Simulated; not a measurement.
Th+, 89 electrons, occupied as [Rn] 6d1 7s2.

All-electron calculation, Dirac Kohn-Sham, BLYP, spin-unpolarised, spherical densities, finite nucleus; open shells are shared between the two j in proportion to 2j + 1; Fermi nuclear charge, rms radius 5.7848 fm. Program: a radial shooting solver on a logarithmic mesh with Libxc functionals.

Energy parts (eV):
total: -721731.69
kinetic: 872797.53
electron-nucleus: -1851493.89
Hartree: 269491.19
exchange-correlation: -12526.52

Orbitals (lengths in bohr, moments of r in powers of bohr; r(max) is where P^2 peaks):
| orbital | occ. | eigenvalue (eV) | r(max) | <r^4> | small-component weight |
|---|---|---|---|---|---|
| 1s1/2 | 2 | -109680.7 | 0.008453 | 2.205e-07 | 1.21e-01 |
| 2s1/2 | 2 | -20324.44 | 0.05021 | 0.00003024 | 2.84e-02 |
| 2p1/2 | 2 | -19603.33 | 0.03601 | 0.00001738 | 2.85e-02 |
| 2p3/2 | 4 | -16169.93 | 0.04469 | 0.00003170 | 2.43e-02 |
| 3s1/2 | 2 | -5098.170 | 0.1416 | 0.001078 | 9.71e-03 |
| 3p1/2 | 2 | -4766.363 | 0.1311 | 0.0009163 | 9.67e-03 |
| 3p3/2 | 4 | -3980.056 | 0.1484 | 0.001421 | 8.44e-03 |
| 3d3/2 | 4 | -3443.199 | 0.1144 | 0.0009054 | 8.33e-03 |
| 3d5/2 | 6 | -3281.797 | 0.1190 | 0.001028 | 8.02e-03 |
| 4s1/2 | 2 | -1286.519 | 0.3156 | 0.02218 | 3.49e-03 |
| 4p1/2 | 2 | -1137.298 | 0.3116 | 0.02271 | 3.39e-03 |
| 4p3/2 | 4 | -934.6279 | 0.3455 | 0.03399 | 2.92e-03 |
| 4d3/2 | 4 | -693.7935 | 0.3337 | 0.03628 | 2.71e-03 |
| 4d5/2 | 6 | -656.3009 | 0.3436 | 0.04063 | 2.59e-03 |
| 4f5/2 | 6 | -340.3821 | 0.2941 | 0.04571 | 2.25e-03 |
| 4f7/2 | 8 | -330.8246 | 0.2985 | 0.04833 | 2.20e-03 |
| 5s1/2 | 2 | -288.7843 | 0.6610 | 0.4176 | 1.09e-03 |
| 5p1/2 | 2 | -231.8327 | 0.6818 | 0.5089 | 1.00e-03 |
| 5p3/2 | 4 | -185.3378 | 0.7537 | 0.7686 | 8.42e-04 |
| 5d3/2 | 4 | -101.6872 | 0.8216 | 1.364 | 6.56e-04 |
| 5d5/2 | 6 | -94.8475 | 0.8457 | 1.543 | 6.22e-04 |
| 6s1/2 | 2 | -52.7860 | 1.413 | 9.831 | 2.69e-04 |
| 6p1/2 | 2 | -36.2694 | 1.543 | 15.81 | 2.17e-04 |
| 6p3/2 | 4 | -28.2943 | 1.727 | 25.78 | 1.72e-04 |
| 7s1/2 | 2 | -9.9304 | 3.351 | 351.0 | 4.74e-05 |
| 6d3/2 | 0.4 | -9.6862 | 2.311 | 134.8 | 8.05e-05 |
| 6d5/2 | 0.6 | -9.0584 | 2.403 | 158.9 | 7.41e-05 |

The highest occupied level is 6d5/2 at -9.058 eV. For comparison, the ionisation energy in NIST's Atomic Spectra Database is 12.1 eV (measured). In exact Kohn-Sham theory the highest level is minus the ionisation energy, but local and semilocal functionals leave it too shallow, through self-interaction and a potential that decays too fast; potentials with the right tail come closer. Summed over all electrons, <r^2> = 89.62 bohr^2, which gives a Langevin (diamagnetic) susceptibility term of -71 x 10^-6 cm^3/mol. The density falls to 0.001 e/bohr^3 at r = 5.11 bohr.

Beside tabulated values, note that spin-unpolarised runs miss the spin-polarisation part of the exchange energy of open shells.

Run time: the run behind this took 0.14 s (wall time) on one thread (processor not recorded).
